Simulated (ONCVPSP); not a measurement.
## Scattering properties, ONCV potential for Pm

- Element: promethium
- Generator: ONCVPSP 4.0.1
- Type: optimised norm-conserving Vanderbilt (ONCV)
- Functional: LDA (Perdew-Wang 92)
- Relativity: scalar-relativistic
- Frozen core: [Kr] 4d10
- Valence charge: 15
- Reference configuration: 4f5 5s2 5p6 6s1 6p1
- Partial waves: 5s+6s: rc 2.35 bohr, ncon 3, nbas 7, qcut 4.9 1/bohr, 2 projectors; 5p+6p: rc 3.10 bohr, ncon 4, nbas 8, qcut 5.7 1/bohr, 2 projectors; d scattering state at 0.1 Ha: rc 3.20 bohr, ncon 4, nbas 8, qcut 3.4 1/bohr, 2 projectors, debl 2.2 Ha; 4f: rc 1.55 bohr, ncon 4, nbas 8, qcut 12.8 1/bohr, local
- Local potential: the f channel
- Core correction: polynomial model core, fcfact 0.45

In the d channel the program set the typed energies aside and used -0.107, 2.093 Ha.

The phase is arctan(r·R′/R) of the radial function R(r), unwrapped; energies in Ha, scanned from -3 to 5 Ha. A pole is an energy at which the radial function vanishes at the test radius. The pseudo phase is shifted by a multiple of π to meet the all-electron one at the reference energy, and phase errors are pseudo minus all-electron; the curves can meet again beyond the range given. Levels narrower than the energy grid can be missing from the lists of poles.

```csv
channel,radius (bohr),reference energy (Ha),"poles, all-electron","poles, pseudo",unbroken range about the reference energy with phases within 0.05 rad,phase error 1 Ha above the reference energy (rad)
s,2.38,-0.16,"-1.39, 3.19","-1.39, 2.93",below 3.5,-0.006
p,3.14,-0.07,"-0.82, 1.59","-2.45, -0.82, 1.58, 4.86",-2.4 to 2.7,-0.001
d,3.25,-0.11,"0.18, 2.36","0.18, 2.37, 2.45",below 0.9,+0.052
f,1.58,-0.13,0.30,0.36,-0.4 to 0.6,+0.083
```

Note: ghosts flagged at negative energy: s at -252.6 eV, p at -66.4 eV; GHOST(+) flagged for d at 67.1 eV. A true bound ghost makes a file unfit for plane-wave use.

Phases in the s channel:

```tsv
E (Ha)	all-electron	pseudo
-2.98	1.290	1.290
-2.54	1.214	1.214
-2.10	0.963	0.962
-1.66	-1.171	-1.171
-1.22	-1.667	-1.667
-0.78	-1.819	-1.819
-0.34	-1.987	-1.987
0.10	-2.350	-2.350
0.54	-3.377	-3.382
0.98	-4.179	-4.185
1.42	-4.440	-4.447
1.86	-4.557	-4.565
2.30	-4.625	-4.637
2.74	-4.673	-4.691
3.18	-4.712	-4.742
3.62	-4.748	-4.810
4.06	-4.785	-4.973
4.50	-4.831	-6.860
4.94	-4.898	-7.680
```

Time and hardware: the ONCVPSP run behind this took 8.3 s of wall time on one thread (processor not recorded).
